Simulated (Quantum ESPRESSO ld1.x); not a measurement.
Input file for ld1.x (Quantum ESPRESSO 7.5):

```
 &input
    atom='U',
    iswitch=1,
    rel=1,
    lsd=1,
    dft='PZ',
    config='[Ar] 3d9 4s0 4p0',
    verbosity='high',
    prefix='ld1',
    max_out_wfc=37,
    file_charge='ld1.rho',
 /
```

Command: `OMP_NUM_THREADS=1 ld1.x < ld1.in > ld1.out`

Output (excerpt):

```
     Program LD1 v.7.5 starts

     --------------------------- All-electron run ----------------------------

     scalar relativistic calculation

     atomic number is 92.00
     dft =PZ   lsd =1 sic =0 latt =0  beta=0.20 tr2=1.0E-14
     Exchange-correlation= PZ
                           (   1   1   0   0   0   0   0)
     mesh =2141 r(mesh) =  99.30654 a.u. xmin = -8.00 dx = 0.00800
     1 Ry =  13.60569312 eV, c = 137.03599908

     n l     nl                  e(Ry)          e(Ha)          e(eV)
     1 0     1S 1( 1.00)   -8846.088162065   -4423.044081032-120357.1608720
     2 0     2S 1( 1.00)   -1905.843115968    -952.921557984 -25930.3165764
     2 1     2P 1( 3.00)   -1636.231509421    -818.115754710 -22262.0637953
     3 0     3S 1( 1.00)    -693.678692593    -346.839346297  -9437.9794174
     3 1     3P 1( 3.00)    -617.672498502    -308.836249251  -8403.8624651
     3 2     3D 1( 5.00)    -556.352235079    -278.176117540  -7569.5577788
     4 0     4S 1( 0.00)    -350.166107308    -175.083053654  -4764.2525981
     4 1     4P 1( 0.00)    -320.914699243    -160.457349622  -4366.2669166
     1 0     1S 2( 1.00)   -8846.074091408   -4423.037045704-120356.9694310
     2 0     2S 2( 1.00)   -1905.457965334    -952.728982667 -25925.0763351
     2 1     2P 2( 3.00)   -1635.894473077    -817.947236538 -22257.4781823
     3 0     3S 2( 1.00)    -693.222394720    -346.611197360  -9431.7711685
     3 1     3P 2( 3.00)    -617.231452117    -308.615726058  -8397.8617234
     3 2     3D 2( 4.00)    -555.815242413    -277.907621207  -7562.2516214
     4 0     4S 2( 0.00)    -349.999834027    -174.999917013  -4761.9903349
     4 1     4P 2( 0.00)    -320.758899736    -160.379449868  -4364.1471563

     final scf error:  2.9E-15 reached in  17 iterations

     Etot =  -48093.800176 Ry,  -24046.900088 Ha, -654349.486313 eV
     Total magnetization:    1.00 Bohr mag.

     Ekin =   57794.194381 Ry,   28897.097190 Ha,  786330.073034 eV
     Encl = -112173.340363 Ry,  -56086.670181 Ha,-1526196.045557 eV
     Eh   =    6870.369805 Ry,    3435.184903 Ha,   93476.143213 eV
     Exc  =    -585.023999 Ry,    -292.512000 Ha,   -7959.657004 eV
```

Run on one thread of a shared host, so times are rough (Intel(R) Xeon(R) Processor @ 2.60GHz): 0.65 s of CPU time, 0.68 s wall, 17 iterations on 2141 mesh points.
